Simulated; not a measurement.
Relaxation of CH6OSi (intended: SMILES CO[SiH3]; flat 2D drawing with 0.05 A of noise). Method: PBE0/def2-TZVP, restricted as run.

Input:
```yaml
crystal:
  periodic: [false, false, false]
  atoms:
    - { symbol: C, position_ang: [1.3722, -0.0672, -0.0835] }
    - { symbol: O, position_ang: [0.0122, -0.8614, 0.0854] }
    - { symbol: Si, position_ang: [-1.2677, -0.0615, 0.1177] }
    - { symbol: H, position_ang: [1.9444, -1.057, -0.0274] }
    - { symbol: H, position_ang: [0.8676, 0.9918, -0.0645] }
    - { symbol: H, position_ang: [2.3494, 0.4978, 0.037] }
    - { symbol: H, position_ang: [-2.0771, -1.2652, -0.043] }
    - { symbol: H, position_ang: [-0.6405, 1.1449, 0.0345] }
    - { symbol: H, position_ang: [-2.5605, 0.6778, -0.0563] }
basis:
  gaussian: { orbitals: def2-TZVP }
hamiltonian:
  xc: pbe0
magnetization:
  spin_polarized: false
relax:
  f_tol: 0.004
  max_steps: 150
  escape_saddle: false
```

Output:

```
[...]
these checks for a lower state are left out or cut short: starts, cluster_reference, orbital_swaps, neighbouring_geometries, increment
integrals: 0.05 GiB planned
863 factors; their error is unknown
mean field: 0.46 GiB planned
mean field evaluation 96: about -11054.5223 eV, gradient 1.3e-5 eV
mean field -11054.52229399 eV, -406.2462012798 hartree, gradient 1.3e-5 eV, S^2 0.000000; 0 other end points of the search recorded, 0 dependent functions left out
the calculation of the forces begins
reference -11054.52232458 eV, -406.2462024040 hartree; 17, 17 occupied and 118, 118 virtual orbitals, 863 factors
relax step  11: F+E_penalty+E_count = -11054.52229399 eV  Δ(F+E_penalty+E_count) = -4.953e-2 eV  max|allowed force component| = 1.043e-1 eV/Å  Δτ_max = 0.2000 Å  (34 SCF iters, accepted)
these checks for a lower state are left out or cut short: starts, cluster_reference, orbital_swaps, neighbouring_geometries, increment
integrals: 0.05 GiB planned
863 factors; their error is unknown
mean field: 0.46 GiB planned
mean field -11054.53520557 eV, -406.2466757717 hartree, gradient 1.1e-5 eV, S^2 0.000000; 0 other end points of the search recorded, 0 dependent functions left out
the calculation of the forces begins
reference -11054.53523586 eV, -406.2466768847 hartree; 17, 17 occupied and 118, 118 virtual orbitals, 863 factors
relax step  12: F+E_penalty+E_count = -11054.53520557 eV  Δ(F+E_penalty+E_count) = -1.291e-2 eV  max|allowed force component| = 1.651e-1 eV/Å  Δτ_max = 0.1610 Å  (28 SCF iters, accepted)
these checks for a lower state are left out or cut short: starts, cluster_reference, orbital_swaps, neighbouring_geometries, increment
integrals: 0.05 GiB planned
863 factors; their error is unknown
mean field: 0.46 GiB planned
mean field -11054.53398141 eV, -406.2466307846 hartree, gradient 7.3e-6 eV, S^2 0.000000; 0 other end points of the search recorded, 0 dependent functions left out
the calculation of the forces begins
reference -11054.53401192 eV, -406.2466319057 hartree; 17, 17 occupied and 118, 118 virtual orbitals, 863 factors
relax step  13: F+E_penalty+E_count = -11054.53398141 eV  Δ(F+E_penalty+E_count) = +1.224e-3 eV  max|allowed force component| = 2.718e-1 eV/Å  Δτ_max = 0.1371 Å  (28 SCF iters, rejected (line search))
these checks for a lower state are left out or cut short: starts, cluster_reference, orbital_swaps, neighbouring_geometries, increment
integrals: 0.05 GiB planned
863 factors; their error is unknown
mean field: 0.46 GiB planned
mean field -11054.54022030 eV, -406.2468600596 hartree, gradient 1.6e-5 eV, S^2 0.000000; 0 other end points of the search recorded, 0 dependent functions left out
the calculation of the forces begins
reference -11054.54025064 eV, -406.2468611745 hartree; 17, 17 occupied and 118, 118 virtual orbitals, 863 factors
relax step  14: F+E_penalty+E_count = -11054.54022030 eV  Δ(F+E_penalty+E_count) = -5.015e-3 eV  max|allowed force component| = 2.826e-2 eV/Å  Δτ_max = 0.0685 Å  (28 SCF iters, accepted)
these checks for a lower state are left out or cut short: starts, cluster_reference, orbital_swaps, neighbouring_geometries, increment
integrals: 0.05 GiB planned
863 factors; their error is unknown
mean field: 0.46 GiB planned
mean field -11054.54102242 eV, -406.2468895371 hartree, gradient 1.3e-5 eV, S^2 0.000000; 0 other end points of the search recorded, 0 dependent functions left out
the calculation of the forces begins
reference -11054.54105282 eV, -406.2468906542 hartree; 17, 17 occupied and 118, 118 virtual orbitals, 863 factors
relax step  15: F+E_penalty+E_count = -11054.54102242 eV  Δ(F+E_penalty+E_count) = -8.021e-4 eV  max|allowed force component| = 6.806e-3 eV/Å  Δτ_max = 0.0342 Å  (28 SCF iters, accepted)
these checks for a lower state are left out or cut short: starts, cluster_reference, orbital_swaps, neighbouring_geometries, increment
integrals: 0.05 GiB planned
863 factors; their error is unknown
mean field: 0.46 GiB planned
mean field evaluation 128: about -11054.5412 eV, gradient 7.1e-5 eV
mean field -11054.54121872 eV, -406.2468967508 hartree, gradient 1.3e-5 eV, S^2 0.000000; 0 other end points of the search recorded, 0 dependent functions left out
the calculation of the forces begins
reference -11054.54124919 eV, -406.2468978704 hartree; 17, 17 occupied and 118, 118 virtual orbitals, 863 factors
relax step  16: F+E_penalty+E_count = -11054.54121872 eV  Δ(F+E_penalty+E_count) = -1.963e-4 eV  max|allowed force component| = 1.373e-2 eV/Å  Δτ_max = 0.0284 Å  (27 SCF iters, accepted)
these checks for a lower state are left out or cut short: starts, cluster_reference, orbital_swaps, neighbouring_geometries, increment
integrals: 0.05 GiB planned
863 factors; their error is unknown
mean field: 0.46 GiB planned
mean field -11054.54124945 eV, -406.2468978800 hartree, gradient 1.3e-5 eV, S^2 0.000000; 0 other end points of the search recorded, 0 dependent functions left out
the calculation of the forces begins
reference -11054.54127992 eV, -406.2468989998 hartree; 17, 17 occupied and 118, 118 virtual orbitals, 863 factors
relax step  17: F+E_penalty+E_count = -11054.54124945 eV  Δ(F+E_penalty+E_count) = -3.073e-5 eV  max|allowed force component| = 9.117e-3 eV/Å  Δτ_max = 0.0053 Å  (29 SCF iters, accepted)
these checks for a lower state are left out or cut short: starts, cluster_reference, orbital_swaps, neighbouring_geometries, increment
integrals: 0.05 GiB planned
863 factors; their error is unknown
mean field: 0.46 GiB planned
mean field -11054.54127002 eV, -406.2468986361 hartree, gradient 1.3e-5 eV, S^2 0.000000; 0 other end points of the search recorded, 0 dependent functions left out
the calculation of the forces begins
reference -11054.54130051 eV, -406.2468997566 hartree; 17, 17 occupied and 118, 118 virtual orbitals, 863 factors
relax step  18: F+E_penalty+E_count = -11054.54127002 eV  Δ(F+E_penalty+E_count) = -2.058e-5 eV  max|allowed force component| = 1.421e-2 eV/Å  Δτ_max = 0.0122 Å  (28 SCF iters, accepted)
these checks for a lower state are left out or cut short: starts, cluster_reference, orbital_swaps, neighbouring_geometries, increment
integrals: 0.05 GiB planned
863 factors; their error is unknown
mean field: 0.46 GiB planned
mean field -11054.54128360 eV, -406.2468991350 hartree, gradient 1.3e-5 eV, S^2 0.000000; 0 other end points of the search recorded, 0 dependent functions left out
the calculation of the forces begins
reference -11054.54131409 eV, -406.2469002557 hartree; 17, 17 occupied and 118, 118 virtual orbitals, 863 factors
relax step  19: F+E_penalty+E_count = -11054.54128360 eV  Δ(F+E_penalty+E_count) = -1.358e-5 eV  max|allowed force component| = 4.221e-3 eV/Å  Δτ_max = 0.0033 Å  (29 SCF iters, accepted)
these checks for a lower state are left out or cut short: starts, cluster_reference, orbital_swaps, neighbouring_geometries, increment
integrals: 0.05 GiB planned
863 factors; their error is unknown
mean field: 0.46 GiB planned
mean field -11054.54128507 eV, -406.2468991891 hartree, gradient 1.5e-5 eV, S^2 0.000000; 0 other end points of the search recorded, 0 dependent functions left out
the calculation of the forces begins
reference -11054.54131557 eV, -406.2469003099 hartree; 17, 17 occupied and 118, 118 virtual orbitals, 863 factors
relax step  20: F+E_penalty+E_count = -11054.54128507 eV  Δ(F+E_penalty+E_count) = -1.471e-6 eV  max|allowed force component| = 1.184e-3 eV/Å  Δτ_max = 0.0015 Å  (20 SCF iters, accepted)
integrals: 0.05 GiB planned
863 factors; their error is unknown
mean field: 0.46 GiB planned
mean field evaluation 160: about -11054.5413 eV, gradient 1.7e-5 eV
mean field -11054.54128507 eV, -406.2468991891 hartree, gradient 1.7e-5 eV, S^2 0.000000; 1 other end points of the search recorded, 0 dependent functions left out
the calculation of the forces begins
reference -11054.54131557 eV, -406.2469003099 hartree; 17, 17 occupied and 118, 118 virtual orbitals, 863 factors
Total energy: -11054.54131557 eV, -406.2469003099 hartree
Atom 0 at     1.356691    -0.074339     0.110033 Å, force     0.000322     0.000004    -0.000367 eV/Å
Atom 1 at     0.128575     0.093990     0.778305 Å, force    -0.000529    -0.000340    -0.000454 eV/Å
Atom 2 at    -1.314443     0.085232    -0.005510 Å, force     0.000342     0.001184    -0.001089 eV/Å
Atom 3 at     1.408758    -1.044756    -0.397676 Å, force     0.000237     0.000244     0.000082 eV/Å
Atom 4 at     1.523179     0.716302    -0.631163 Å, force     0.000014    -0.000244     0.000253 eV/Å
Atom 5 at     2.157825    -0.028324     0.849544 Å, force    -0.000144    -0.000055     0.000145 eV/Å
Atom 6 at    -1.530656    -1.210542    -0.709430 Å, force    -0.000240    -0.000432     0.001043 eV/Å
Atom 7 at    -1.375070     1.173391    -1.022131 Å, force     0.000101     0.000334     0.000178 eV/Å
Atom 8 at    -2.354859     0.289045     1.027928 Å, force    -0.000102    -0.000696     0.000209 eV/Å
Dipole moment:     0.155659    -0.032217    -0.166535 e Å
```

Vibrations at the relaxed geometry, end of the output:

```
Atom 0 at     1.356691    -0.074339     0.110033 Å, force     0.000436    -0.000066    -0.000428 eV/Å
Atom 1 at     0.128575     0.093990     0.778305 Å, force    -0.000402    -0.000351    -0.000396 eV/Å
Atom 2 at    -1.314443     0.085232    -0.005510 Å, force     0.000089     0.001215    -0.001127 eV/Å
Atom 3 at     1.408758    -1.044756    -0.397676 Å, force     0.000192     0.000258     0.000104 eV/Å
Atom 4 at     1.523179     0.716302    -0.631163 Å, force     0.000057    -0.000187     0.000273 eV/Å
Atom 5 at     2.157825    -0.028324     0.849544 Å, force    -0.000160    -0.000037     0.000162 eV/Å
Atom 6 at    -1.530656    -1.210542    -0.709430 Å, force    -0.000226    -0.000450     0.001025 eV/Å
Atom 7 at    -1.375070     1.173391    -1.022131 Å, force     0.000102     0.000302     0.000174 eV/Å
Atom 8 at    -2.354859     0.289045     1.027928 Å, force    -0.000088    -0.000683     0.000213 eV/Å
Dipole moment:     0.155660    -0.032216    -0.166534 e Å
Vibrations: 97.30 129.67 214.43 714.11 723.19 785.59 939.70 955.39 978.22 1154.52 1181.93 1215.94 1481.55 1494.68 1497.36 2201.40 2206.65 2259.71 3010.87 3070.53 3121.41 cm⁻¹, zero-point energy 1.824685 eV
```

Outcome: the intended bonds are there; minimum. Bonds are judged by distance (1.2 times the sum of covalent radii, 1.32 for bridging hydrogen, 1.5 where pieces are held stiffly; atoms across a flat four-ring of two O, N, S or halogen bridges, and doubly bridged s-block atoms, are not joined).
